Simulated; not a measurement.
Question: Species: Lr71+. Configuration: [Ar] 3d10 4s2 4p2 (the NIST ground configuration). Method: scalar-relativistic Kohn-Sham, r2SCAN, spin-polarised, spherical densities, finite nucleus; open shells are filled with parallel spins first (spin-orbit coupling, left out, can overturn this in heavy ions); meta-GGA in the generalised Kohn-Sham scheme; Fermi nuclear charge, rms radius 5.95 fm (estimated from 0.836 A^(1/3) + 0.57 fm); computed with a radial shooting solver on a logarithmic mesh with Libxc functionals. Some entries of the table are withheld. Estimate them.

orbital,occ.,eigenvalue (hartree),<r^2> (bohr^2),<1/r> (bohr^-1)
1s up,1,-5833.557,0.0001868,153.0
1s down,1,-5833.344,0.0001868,153.0
2s up,1,-1283.130,0.002736,36.24
2s down,1,-1283.072,0.002736,36.24
2p up,3,-1052.669,0.002626,28.05
2p down,3,-1052.542,0.002626,28.05
3s up,1,-456.7049,0.01709,13.41
3s down,1,-456.5864,0.01709,13.40
3p up,3,-393.1448,0.01903,11.17
3p down,3,-393.0089,0.01902,11.17
3d up,5,-349.4298,0.01581,10.19
3d down,5,-349.2827,0.01580,10.19
4s up,1,-224.5224,0.06588,6.504
4s down,1,-223.6060,0.06576,6.520
4p up,2,(1),0.07452,5.685
4p down,0,(2),0.07439,5.694

Answer: 
(1) 4p up eigenvalue (hartree): -200.7625
(2) 4p down eigenvalue (hartree): -199.8098

Run time: the calculation behind this took 0.14 s of wall time on one thread (processor not recorded).
